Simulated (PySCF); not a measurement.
Compound: C7H11N (charge -1 and doublet state).
Structure used (GFN2-xTB), in Å, numbered top down from 1:
```
atom  x, y, z in Å
C1     2.6203   -0.0258   -0.0004
C2     1.1425   -0.2294   -0.1518
C3     0.2910    0.7923   -0.7296
C4    -1.0939    0.4738   -0.3702
N5    -2.1349    1.5029   -0.4022
C6    -1.6209   -0.9576   -0.5646
C7    -1.0456   -0.5161    0.7600
C8     0.4082   -0.8504    1.0185
H9     3.1418   -0.9852    0.1272
H10    2.9079    0.5992    0.8767
H11    3.0316    0.4630   -0.8865
H12    0.5041    1.1896   -1.7253
H13   -1.8171    2.2771    0.1791
H14   -2.1799    1.8655   -1.3537
H15   -2.6932   -1.1100   -0.6037
H16   -1.0376   -1.6385   -1.1683
H17   -1.7250   -0.4601    1.6064
H18    0.7169   -0.4371    2.0080
H19    0.5739   -1.9439    1.0911
```

The hyperfine couplings belong to this conformer and change with its torsions.

As a line formula: `C[C-]1[CH][C@@]2(N)C[C@H]2C1` [radical] (charge -1).

The calculation used PySCF, UKS B3LYP, pcH-1 on C H N, non-relativistic, mean-field spin-orbit, GIAO. Whether the extra electron is bound in the gas phase wasn't checked; a finite basis holds it in any case. The geometry wasn't refined by DFT: couplings that depend on bond lengths, twists or pyramidal angles can differ widely from those at the functional's own minimum, by a factor of two or more for some ions and for spin on atoms past the first row. No stability test was run, so a lower SCF solution isn't excluded.

(1) Break the g tensor into its mass correction, gauge correction and orbital-Zeeman/spin–orbit terms.

(2) What are the electron Larmor frequencies g μB B/h along the three axes at 3350 mT?

(3) How much does each term add to the isotropic shift?

(4) At 9.502 GHz, how far is the centre of the isotropic spectrum from where a free electron (g = 2.002319) resonates?

(5) In a frozen sample, at which fields do the three g values resonate at 9.5, 34, 94 and 263 GHz (hyperfine left aside), and which band first spreads them over more than twice a line width of 1.0 mT?

## Answers

(1) 
```
                    Δg (ppm)     1     2     3
relativistic mass correction  -134  -134  -134
            gauge correction     4    46    40
   orbital Zeeman/spin–orbit    17   245   755
                       total  -113   157   661
```

So g = 2.00221, 2.00248, 2.00298 and g_iso = 2.00255; the tensor is rhombic: the two nearest values differ by 35 % of g3 − g1. 

(2) 93.8783, 93.8910, 93.9146 GHz for g1, g2 and g3, a range of 36.3 MHz.

(3) The orbital-Zeeman/spin–orbit term 339, the mass correction -134 and the gauge correction 30 ppm, for a total of 235 ppm. The orbital-Zeeman/spin–orbit term is the largest in size. The mass correction is the same along every axis, so the anisotropy comes from the other two: their spans along these axes are 42 (gauge) and 738 ppm (orbital Zeeman/spin–orbit).

(4) B = hν/(g μB) with μB/h = 13.99624 MHz/mT gives 339.06 mT for the free electron and 339.02 mT at g_iso, 0.04 mT lower.

(5) 
| band | GHz | B(g3) mT | B(g2) mT | B(g1) mT | spread mT |
| --- | --- | --- | --- | --- | --- |
| X | 9.5 | 338.87 | 338.96 | 339.00 | 0.13 |
| Q | 34.0 | 1212.80 | 1213.11 | 1213.27 | 0.47 |
| W | 94.0 | 3353.05 | 3353.89 | 3354.34 | 1.29 |
| J | 263.0 | 9381.40 | 9383.76 | 9385.02 | 3.62 |

The spread grows in proportion to the frequency. J band is the first where it exceeds 2.0 mT.

Largest spin populations (Mulliken): C2 (+0.43), C3 (+0.39), H10 (+0.10) and H18 (+0.07).

The HOMO–LUMO gaps are 2.62 eV among the α and 4.64 eV among the β orbitals.

On one thread of an AMD EPYC (shared host), this took 2.2 min wall (with the writing of density and orbital grids) and 0.97 GiB of memory at its peak.
